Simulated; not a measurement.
Reactions of H$_{6}$NOPSi (`N[SiH2]OP`).

Gas-phase electronic energies from the program, PBE0-D4/def2-TZVP geometries. CCSD(T)/CBS adds triple-zeta CCSD(T) − MP2 to the extrapolated MP2 energy (def2 sets, frozen cores). This one scheme is used for every species, atoms too. No spin–orbit coupling; open shells (•) take unrestricted orbitals. Spin–orbit coupling would lower the free atoms: a little for O, Si. Each species was taken in one conformer, which may not be the lowest.

```csv
reaction,MP2/CBS(def2) (kJ/mol),HF/CBS(def2) (kJ/mol),CCSD(T)/CBS(def2) (kJ/mol)
`N[SiH2]OP` + H–F → `F[SiH2]OP` + NH₃,-81,-102,-83
`N[SiH2]OP` + H₂ → `[SiH3]OP` + NH₃,58,35,51
`N[SiH2]OP` + CH₄ → `C[SiH2]OP` + NH₃,70,77,68
`N[SiH2]OP` + H₂O → `O[SiH2]OP` + NH₃,-39,-50,-40
`N[SiH2]OP` → 6 H• + N• + O• + P• + Si•,3324,2296,3303
```

Largest T1 diagnostic: 0.013, for `F[SiH2]OP`.

Wall-clock times of runs on species here: PBE0-D4/def2-TZVP relaxation (10 runs), 0.15 to 50 s each. They ran on 2 to 4 threads of various AMD EPYC and Arm Neoverse processors (where recorded). Some shared hosts; development build.
